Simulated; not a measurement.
Consider the substitution at a C–C bond: `BCC(F)Cl` + H–F → `FC(F)Cl` + `BC`.

Calculated with an electronic-structure code (gas phase, PBE0-D4/def2-TZVP geometries, no zero-point term in ΔE). CCSD(T)/CBS adds triple-zeta CCSD(T) − MP2 to the extrapolated MP2 energy (def2 sets, frozen cores). This one scheme is used for every species. Functionals use def2-TZVPP. B3LYP here is the variant with VWN-RPA as its local correlation; programs differ in this. Each species was taken in one conformer, which may not be the lowest.

| level | ΔE (kJ/mol) | difference from CCSD(T)/CBS |
| --- | --- | --- |
| PBE-D4 | 15.9 | -18.2 |
| B3LYP-D4 | 17.5 | -16.6 |
| ωB97M-V | 18.9 | -15.2 |
| B2PLYP | 17.8 | -16.3 |
| PBE | 10.7 | -23.4 |
| B3LYP | 9.2 | -24.9 |
| HF/def2-TZVPP | 8.2 | -25.9 |
| CCSD(T)/def2-TZVPP | 27.2 | -6.9 |
| HF/def2-QZVPP | 8.5 | -25.6 |
| SCS-MP2/def2-QZVPP | 32.7 | -1.4 |
| CCSD(T)/CBS | 34.1 | 0 |

Largest T1 diagnostic among the species: 0.011.

In def2-TZVPP, CCSD(T) changes the Hartree–Fock value by +19.1 kJ/mol (the triples alone add +1.2 kJ/mol) and MP2 changes it by +26.8 kJ/mol. The D4 term adds +8.3 kJ/mol with B3LYP and +4.6 kJ/mol with PBE0; it sums over pairs of atoms, weighted by their polarisabilities, and B3LYP, whose exchange is more repulsive, gets the larger term. From PBE to PBE0 (25 % exact exchange), in def2-TZVPP and without D4, ΔE moves by +5.2 kJ/mol.

CCSD(T)/CBS has its own doubt, a few kJ/mol and more with outer-core shells, so smaller differences from it don't rank the levels.

Wall-clock times of runs on species here (2 to 10 atoms): PBE0-D4/def2-TZVPP single point (4 runs), 0.15 to 2.5 s each on 2 to 4 threads; PBE0-D4/def2-TZVP vibrational analysis (3 runs), 1.2 to 38 s each on 2 threads. The processor was Arm Neoverse V1 (where recorded). Some hosts were shared, so the times are rough. The program was a development build.
